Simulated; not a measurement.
# Loss of CH4: GaH(CH3)2(SH2) → GaH(CH3)(SH) + CH4

Species: GaH(CH3)2(SH2), singlet; GaH(CH3)(SH), singlet; CH4 (methane) `C`, singlet. 

Shapes, held fixed at every level: PBE0-D4/def2-TZVP. Flexible molecules stand in one conformer, not always the lowest. Programs: an electronic-structure code. The zero-point and thermal change to 298 K, harmonic and unscaled (PBE0-D4/def2-TZVP), is +2.9 kJ/mol.

| level | kind | ΔH(298 K) (kJ/mol) | less CCSD(T)/def2-TZVPP | core time (sum over the molecules) |
| --- | --- | --- | --- | --- |
| SPW92/def2-TZVPP | LDA | -61.0 | +17.1 | 17 s |
| PBE-D4/def2-TZVPP | GGA | -79.7 | -1.6 | 30 s |
| r2SCAN-D4/def2-TZVPP | meta-GGA | -83.3 | -5.2 | 49 s |
| B3LYP-D4/def2-TZVPP | global hybrid | -85.8 | -7.7 | 56 s |
| PBE0-D4/def2-TZVPP | global hybrid | -80.9 | -2.8 | 36 s |
| wB97M-V/def2-TZVPP | range-separated hybrid | -80.7 | -2.6 | 2.1 min |
| CCSD(T)/def2-SVP | coupled cluster or CI | -82.3 | -4.2 | 59 s |
| CCSD(T)/def2-TZVPP | coupled cluster or CI | -78.1 | 0.0 | 18 min |

The highest level, CCSD(T)/def2-TZVPP, gives ΔH(298 K) = -78.1 kJ/mol; the levels span -85.8 to -61.0. The column of differences is taken from that level and isn't an error. No measured value is set beside it here. Relativity is left out for Ga unless named. Correlated rows may include outer-core shells of Ga, which these sets cover unevenly. Core time is wall time times threads, on shared x86 and Arm servers, and rough.

Cost: 27 timed runs behind this (inputs of 5 to 13 atoms) needed 0.2 s to 3.7 min of wall time each (median 3.3 s), on 2 to 4 threads of Arm Neoverse V2 (where recorded). For example: PBE-D4/def2-TZVPP single point (3 runs), 0.3 to 3.4 s each; PBE0-D4/def2-TZVP vibrational analysis (3 runs), 1.7 s to 2.9 min each. Each time covers all that its run computed. Some hosts were shared with other jobs. The program was a development build.
